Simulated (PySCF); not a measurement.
C6H6O, SMILES C#CC1=C(C)CO1. Geometry optimised at r2SCAN-D4/def2-SVP. This is a generated structure with no PubChem entry under its InChIKey; it may be hypothetical.

Method: PySCF with r2SCAN-D4/def2-SVP.

Harmonic wavenumbers (cm⁻¹): 129, 135, 173, 249, 299, 386, 522, 602, 642, 655, 701, 729, 924, 936, 949, 1044, 1086, 1107, 1193, 1264, 1331, 1392, 1441, 1446, 1454, 1722, 2196, 3010, 3048, 3079, 3119, 3138, 3476. Rotational constants (GHz): 4.415, 2.209, 1.500; symmetry number 1.

Work out the zero-point energy and the ideal-gas rigid-rotor harmonic-oscillator thermochemistry at 298.15 K and 1 atm.

ZPE = ½ Σ hcν = ½ × 43577 cm⁻¹ = 260.65 kJ/mol. H − E(el) = 281.93 kJ/mol. Entropy in J/(mol K): translation 165.42, rotation 115.01, vibration 64.95, total 345.38. G − E(el) = 178.96 kJ/mol. Cp = 115.00 J/(mol K). Modes under 150 cm⁻¹ make the vibrational entropy uncertain.
